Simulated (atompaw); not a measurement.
Ga PAW (atompaw): all-electron and pseudo phase curves

atompaw 4.2.0.5 input, output lines left out:

```
Ga 31
GGA-PBESOL scalarrelativistic loggrid 1500 logderivrange -3 5 201
4 4 3 0 0 0
4 1 1
0 0 0
c
c
c
v
c
c
v
v
2
2.00 1.45 1.70 1.80
y
3.15
n
y
1.7
n
y
-1
n
bloechl sinc
3 -0.5 ultrasoft
```

The phase is arctan(r·u′/u) with u = r·R(r), unwrapped; energies in Ry, scanned from -3 to 5 Ry. A pole is an energy at which the radial function vanishes at the test radius. The pseudo phase is shifted by a multiple of π to meet the all-electron one at the reference energy, and phase errors are pseudo minus all-electron; the curves can meet again beyond the range given. Levels narrower than the energy grid can be missing from the lists of poles.

```csv
channel,radius (bohr),reference energy (Ry),"poles, all-electron","poles, pseudo",unbroken range about the reference energy with phases within 0.05 rad,phase error 1 Ry above the reference energy (rad)
s,2.00,-0.66,2.67,2.67,the whole range,-0.000
p,2.00,-0.19,4.18,"0.38, 4.27",below 0.4,-3.139
d,2.00,-1.41,-1.25,-1.25,below 2.0,+0.000
```

Phases in the p channel:

| E (Ry) | all-electron | pseudo |
| --- | --- | --- |
| -3.00 | 1.247 | 1.243 |
| -2.76 | 1.230 | 1.227 |
| -2.52 | 1.211 | 1.208 |
| -2.28 | 1.189 | 1.186 |
| -2.04 | 1.163 | 1.161 |
| -1.80 | 1.132 | 1.130 |
| -1.56 | 1.095 | 1.093 |
| -1.32 | 1.049 | 1.047 |
| -1.08 | 0.990 | 0.989 |
| -0.84 | 0.915 | 0.913 |
| -0.60 | 0.813 | 0.813 |
| -0.36 | 0.674 | 0.674 |
| -0.12 | 0.481 | 0.481 |
| 0.12 | 0.217 | 0.216 |
| 0.36 | -0.107 | -0.143 |
| 0.60 | -0.437 | -3.572 |
| 0.84 | -0.715 | -3.853 |
| 1.08 | -0.921 | -4.061 |
| 1.32 | -1.069 | -4.210 |
| 1.56 | -1.177 | -4.319 |
| 1.80 | -1.258 | -4.399 |
| 2.04 | -1.320 | -4.462 |
| 2.28 | -1.370 | -4.511 |
| 2.52 | -1.410 | -4.551 |
| 2.76 | -1.443 | -4.584 |
| 3.00 | -1.472 | -4.612 |
| 3.24 | -1.497 | -4.636 |
| 3.48 | -1.519 | -4.657 |
| 3.72 | -1.538 | -4.676 |
| 3.96 | -1.556 | -4.693 |
| 4.20 | -1.572 | -4.708 |
| 4.44 | -1.588 | -4.723 |
| 4.68 | -1.602 | -4.736 |
| 4.92 | -1.617 | -4.748 |

Run time: the atompaw run behind this took 14 s (wall time) on one thread (processor not recorded).
